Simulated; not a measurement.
Valence configurations of neutral copernicium (all share [Rn]). All-electron calculation, non-relativistic Kohn-Sham, PBE, spin-unpolarised, spherical densities, point nucleus; relativity is left out, which matters for an element this heavy. Program: a radial shooting solver on a logarithmic mesh with Libxc functionals. Energies are relative to 5f14 6d10 7s2; eigenvalues in eV.

| valence | E (eV) | e(5f) | e(6d) | e(7p) | e(7s) |
|---|---|---|---|---|---|
| 5f14 6d10 7s2 | 0.000 | -95.882 | -12.325 | - | -4.853 |
| 5f14 6d10 7s1 7p1 | 3.570 | -97.320 | -13.718 | -2.075 | -5.752 |
| 5f14 6d9.5 7s2 7p0.5 | 5.841 | -98.526 | -14.431 | -2.005 | -5.817 |
| 5f14 6d10 7p2 | 7.339 | -98.581 | -14.925 | -2.642 | - |
| 5f14 6d9 7s2 7p1 | 12.416 | -101.08 | -16.415 | -2.547 | -6.680 |
| 5f14 6d9 7p3 | 20.995 | -103.37 | -18.564 | -3.548 | - |
| 5f14 6d8 7s2 7p2 | 27.684 | -106.07 | -20.176 | -3.526 | -8.230 |
| 5f13 6d10 7s2 7p1 | 100.15 | -108.40 | -17.588 | -2.552 | -6.745 |
| 5f13 6d9 7s2 7p2 | 116.65 | -113.50 | -21.466 | -3.544 | -8.322 |
| 5f12 6d10 7s2 7p2 | 211.76 | -120.95 | -22.746 | -3.560 | -8.406 |

A standard periodic table (an extrapolation for this element) lists [Rn] 5f14 6d10 7s2 as the ground configuration; this level of theory agrees among the configurations tried. The energies are those of spherical spin-averaged densities, not of single terms. Relativity is left out, which favours d and f over s occupation in heavy atoms.

Run times: 10 timed runs behind this took 0.13 to 0.16 s of wall time each (median 0.15 s), on one thread (processor not recorded).
